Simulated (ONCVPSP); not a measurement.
**Pseudopotential generation for Zr: ONCV, PBEsol, fully relativistic.**

Input for ONCVPSP 4.0.1:

```
# ATOM AND REFERENCE CONFIGURATION
# atsym  z   nc   nv     iexc    psfile
  Zr 40.00    6    4  -116133      upf
#
#   n    l    f
    1    0    2.00
    2    0    2.00
    2    1    6.00
    3    0    2.00
    3    1    6.00
    3    2   10.00
    4    0    2.00
    4    1    6.00
    4    2    2.00
    5    0    2.00
#
# PSEUDOPOTENTIAL AND OPTIMIZATION
# lmax
    2
#
#   l,   rc,      ep,       ncon, nbas, qcut
    0    1.95    0.00    4    8    6.90
    1    1.75    0.00    4    6    7.70
    2    2.15    0.00    3    7    7.50
#
# LOCAL POTENTIAL
# lloc, lpopt,  rc(5),   dvloc0
    4    5    1.45    0.00
#
# VANDERBILT-KLEINMAN-BYLANDER PROJECTORs
# l, nproj, debl
    0    2    2.00
    1    2    1.90
    2    1    4.00
#
# MODEL CORE CHARGE
# icmod, fcfact, rcfact
    2    0.75    0.70
#
# LOG DERIVATIVE ANALYSIS
# epsh1, epsh2, depsh
   -4.00    5.00    0.02
#
# OUTPUT GRID
# rlmax, drl
    6.00    0.01
#
# TEST CONFIGURATIONS
# ncnf
    4
# nvcnf
#   n    l    f
    4
    4    0    2.00
    4    1    6.00
    4    2    2.00
    5    0    1.00
#
    4
    4    0    2.00
    4    1    6.00
    4    2    2.00
    5    0    0.00
#
    4
    4    0    2.00
    4    1    6.00
    4    2    1.00
    5    0    0.00
#
    4
    4    0    2.00
    4    1    5.00
    4    2    2.00
    5    0    2.00
#
```

Command:

```bash
oncvpspr.x < Zr.dat > Zr.out
```

Output (shortened: citation, most of the input echo, consistency checks and plot data are left out):

```
ONCVPSP  (Optimized Norm-Conservinng Vanderbilt PSeudopotential)
relativistic version 4.0.1

test_data: must have ncon+3 <= nbas <= ncon+5, l=   1
 for nproj=2
ERROR: test_data found   1 ERROR; stopping
```

The run stopped because the input breaks a rule of the program on the basis size: nbas must lie between ncon + 3 and ncon + 5.

The run took about 0.01 s on one core of a shared server CPU.
